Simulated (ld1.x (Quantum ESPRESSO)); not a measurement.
**Scattering properties, TM potential for Ra (Z = 88)**

radium, norm-conserving Troullier–Martins (Kleinman–Bylander form), made with ld1.x (Quantum ESPRESSO) 7.5 (PBE, scalar-relativistic). Core [Xe] 4f14 5d10 6s2, reference 6p6 6d0 7s1.5 7p0 (charge +0.5). Waves: 7s (bound): rc 2.96 bohr; 6p (bound): rc 3.00 bohr; 6d (bound, empty): rc 3.95 bohr. Local part: the d channel. Core correction: Bessel-smoothed model core, default radius (core density twice the valence density).

The phase is arctan(r·u′/u) with u = r·R(r), unwrapped; energies in Ry, scanned from -3 to 5 Ry. A pole is an energy at which the radial function vanishes at the test radius. The pseudo phase is shifted by a multiple of π to meet the all-electron one at the reference energy, and phase errors are pseudo minus all-electron; the curves can meet again beyond the range given. Levels narrower than the energy grid can be missing from the lists of poles. n/a: not evaluated, since a narrow level or a reset projector energy made the automatic matching unsafe.

| channel | radius (bohr) | reference energy (Ry) | poles, all-electron | poles, pseudo | unbroken range about the reference energy with phases within 0.05 rad | phase error 1 Ry above the reference energy (rad) |
| --- | --- | --- | --- | --- | --- | --- |
| s | 4.28 | -0.40 | 0.46, 4.09 | -0.55, 0.59, 3.85 | n/a | n/a |
| p | 4.28 | -1.42 | -1.38, 1.33 | -1.38, 1.20, 4.47 | below -0.1 | -0.010 |
| d | 4.28 | -0.27 | 0.10, 2.80 | 0.10, 2.62 | below 0.9 | -0.016 |

Note: ghost state, extra bound levels that the all-electron valence spectrum of the same l lacks: s at -7.6 eV. A true bound ghost makes a file unfit for plane-wave use.

Phases in the d channel:

```csv
E (Ry),all-electron,pseudo
-3.00,1.428,1.428
-2.52,1.413,1.413
-2.04,1.392,1.392
-1.56,1.359,1.359
-1.08,1.294,1.294
-0.60,1.057,1.057
-0.12,-1.330,-1.330
0.36,-1.698,-1.702
0.84,-1.959,-1.986
1.32,-3.581,-3.821
1.80,-4.485,-4.525
2.28,-4.636,-4.660
2.76,-4.707,-4.731
3.24,-4.762,-4.797
3.72,-4.826,-4.907
4.20,-4.954,-5.468
4.68,-5.781,-7.511
```

Timing: the calculation behind this took 2.7 s of wall time on one thread (processor not recorded).
